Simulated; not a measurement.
GaMe2(OH) (C₂H₇GaO). The state is a triplet with charge 0. Geometry PBE0-D4/def2-SVP, that of the neutral singlet.

```xyz
11

Ga   -0.029   -0.338    0.006
C    -0.623    0.201   -1.779
H    -0.852    1.274   -1.848
H    -1.514   -0.378   -2.064
H     0.167   -0.031   -2.512
C     0.578    0.780    1.507
H     1.477    1.348    1.217
H     0.817    0.189    2.404
H    -0.199    1.515    1.771
O    -0.061   -2.122    0.220
H     0.239   -2.437    1.078
```

At PBE-D4/def2-TZVP the gap within one spin of the charge 0 triplet nearly closes, so an electron or hole may be smeared out by delocalisation error. At PBE0-D4/def2-TZVP a singlet of charge 0 lies 5.64 eV below the triplet at the same geometry.

(1) Estimate the α-spin orbital energies around the gap (eV) with PBE-D4/def2-TZVP, r2SCAN-D4/def2-TZVP, PBE0-D4/def2-TZVP.

## Answers

(1) 
```tsv
orbital	PBE-D4/def2-TZVP	r2SCAN-D4/def2-TZVP	PBE0-D4/def2-TZVP
HOMO−5	-9.92	-10.32	-11.62
HOMO−4	-9.83	-10.23	-11.44
HOMO−3	-7.95	-8.22	-9.33
HOMO−2	-7.68	-8.10	-9.14
HOMO−1	-7.26	-7.46	-8.68
HOMO	-1.49	-1.67	-2.23
LUMO	-1.03	-0.85	-0.32
LUMO+1	0.41	1.00	1.27
LUMO+2	0.79	1.43	1.55
LUMO+3	1.27	1.91	2.11
LUMO+4	1.78	2.35	2.53
LUMO+5	1.91	2.46	2.70
β HOMO	-6.85	-7.05	-8.20
β LUMO	-6.76	-6.70	-6.11
```

Wall time of the runs with 11 atoms in the input: PBE-D4/def2-TZVP single point, 2.5 s; PBE0-D4/def2-TZVP single point, 3.5 s; r2SCAN-D4/def2-TZVP single point, 7 s. They ran on 4 threads of Intel Xeon 6975P-C. Each time covers all that its run computed. The hosts were shared, so the times are rough. The program was a development build.
